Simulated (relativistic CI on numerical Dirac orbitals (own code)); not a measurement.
# What each ingredient does to the levels of Bk LIX

Base calculation: Dirac-Coulomb-Breit CI, orbitals from a KLI potential per configuration, QED by a radiative potential, unscaled Slater integrals.

CI space (outside the closed core [Ar] 3d10): 4s2 4p6 4d3, 4s2 4p6 4d2 4f, 4s2 4p5 4d4, 4s 4p6 4d4, 4s 4p6 4d3 4f, 4s2 4p6 4d 4f 5s, 4s2 4p6 4d2 5s, 4s2 4p6 4d2 5p, 4s2 4p6 4d2 5d, 4s2 4p5 4d3 5s, 4s2 4p6 4d 4f2, 4s2 4p6 4f3, 4s 4p6 4d 4f3, 4s2 4p6 4f2 5s, 4s2 4p6 4f2 5p, 4s2 4p6 4d 5s2, 4s2 4p6 4f 5s2, 4s 4p6 4d 4f 5s2, 4s2 4p6 5s2 5p. Double excitations out of closed p, d and f shells are left out; levels of such configurations are missing from the list, as are those of other unlisted configurations, and high levels can miss mixing partners. These lack a partner that the ground configuration has and come out too high: 4s2 4p6 4d2 5d, 4s2 4p5 4d3 5s.

Variants: (1) P86 correlation estimate; (2) only the first configuration; (3) one mean potential for all configurations. Shifts of the energy above 4s2 4p6 4d3 2D_3/2, in cm⁻¹, for the lowest level and the first level of each name with at least 55 % of one term (blank where a level changes its place among those of its configuration and J or its character, or is not in the variant):

```
                 Level     Base    Δ(1)   Δ(2)   Δ(3)
    4s2 4p6 4d3 2D_3/2        0       0      0      0
    4s2 4p6 4d3 4F_5/2   581682      -1  -2296    +17
    4s2 4p6 4d3 4P_1/2   633616       0  +1050    +22
    4s2 4p6 4d3 4F_7/2  1204564      -1  -3084    +37
    4s2 4p6 4d3 2P_1/2  1263531      +1  +1233    +43
   4s2 4p6 4d3 2H_11/2  1279112      -1  -4894    +33
    4s2 4p6 4d3 2F_7/2  1315744       0   +532    +40
4s2 4p6 4d2 4f 4I°_9/2  2922819  +17519         -2002
```

At this charge energies of transitions that change n are usually good to better than 1 %, and those within a shell (Δn = 0) to a few per cent.

Ionisation energy from the two ground configurations alone: base 3709.3 eV; P86 correlation estimate 3711.43 eV. The NIST ASD value (theoretical) is 3709 eV.

LS names give the leading component of a level, which can be under half, so a name can repeat, a term be missing and a line seem to break the LS rules.

Timing: 4 timed runs behind this took 0.05 to 1.6 s of wall time each, on one thread of Arm Neoverse V2. The hosts were shared, so the times are rough.
